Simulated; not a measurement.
Results of a calculation; reference values are marked as such.
Cs+, configuration [Xe]. Code: a radial shooting solver on a logarithmic mesh with Libxc functionals. Model: scalar-relativistic Kohn-Sham, exchange-only r2SCAN, spin-polarised, spherical densities, finite nucleus; meta-GGA in the generalised Kohn-Sham scheme; Fermi nuclear charge, rms radius 4.8041 fm.

Unscreened Slater integrals over Kohn-Sham orbitals (eV). They are taken over the spin-up orbitals.

integral,value
"F0(5p,5p)",11.805
"F2(5p,5p)",6.3491
"F0(5p,5s)",12.697
"G1(5p,5s)",8.4570
"F0(5p,4d)",14.837
"F2(5p,4d)",4.0366
"G1(5p,4d)",1.1742
"G3(5p,4d)",1.1110
"F0(5p,4p)",15.027
"F2(5p,4p)",3.5543
"G0(5p,4p)",0.66919
"G2(5p,4p)",0.86211
"F0(5s,5s)",13.886
"F0(5s,4d)",17.052
"G2(5s,4d)",1.9042
"F0(5s,4p)",17.327
"G1(5s,4p)",1.1885
"F0(4d,4d)",29.338
"F2(4d,4d)",14.925
"F4(4d,4d)",9.9499
"F0(4d,4p)",31.026
"F2(4d,4p)",15.889
"G1(4d,4p)",20.218
"G3(4d,4p)",12.595
"F0(4p,4p)",33.055
"F2(4p,4p)",17.405

The calculation behind this took 0.28 s on one thread of Intel Xeon Platinum 8259CL. The host was shared with other jobs, which can slow a run.
